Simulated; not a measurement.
A run on CH2NOSb, SMILES `O=[C]1[NH][SbH]1` with other settings.

```yaml
crystal:
  periodic: [false, false, false]
  atoms:
    - {symbol: O, position_ang: [-0.688962, -1.691254, -0.866679]}
    - {symbol: C, position_ang: [-0.105667, -0.733456, -0.484109]}
    - {symbol: N, position_ang: [0.724880, -0.273572, 0.401655]}
    - {symbol: Sb, position_ang: [0.276654, 1.494236, -0.653381]}
    - {symbol: H, position_ang: [0.971118, -0.697638, 1.289371]}
    - {symbol: H, position_ang: [-1.135822, 1.837583, 0.266944]}
basis:
  gaussian: {orbitals: def2-TZVPP, fitting: {mean_field: cc-pVTZ-jkfit}}
hamiltonian: {xc: {name: wPBEh}}
output: {forces: true}
```

```sh
$ dft run in.yaml --threads 2 --pin off --events-out ev --progress --plain --max-ram 4352MiB
```

Output, abridged:

```
Functional definition: wPBEh
Error: <dir> the basis set cc-pVTZ-JKFIT has no functions for Sb
```
